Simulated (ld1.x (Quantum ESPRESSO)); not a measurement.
**LDA (PZ) RRKJ dataset for aluminium, scalar-relativistic all-electron reference.**

- Element: aluminium
- Generator: ld1.x (Quantum ESPRESSO) 7.5
- Type: norm-conserving RRKJ (Kleinman–Bylander form)
- Functional: LDA (PZ)
- Relativity: scalar-relativistic
- Frozen core: [Ne]
- Valence charge: 3
- Reference configuration: 3s2 3p0 (charge +1)
- Partial waves: 3s (bound): rc 1.60 bohr; 3p (bound, empty): rc 2.60 bohr; 3d channel at 0.2 Ry: rc 2.50 bohr
- Local potential: the d channel
- Core correction: none

Q: Does this generation succeed?

A: No. ld1.x (Quantum ESPRESSO) 7.5 stopped with "compute_chi: n is too large": the Bessel-function wave could not be built (negative determinant in compute_phi), and the routine for χ then failed on it.

The calculation behind this lasted 0.59 s of wall time on one thread (processor not recorded).
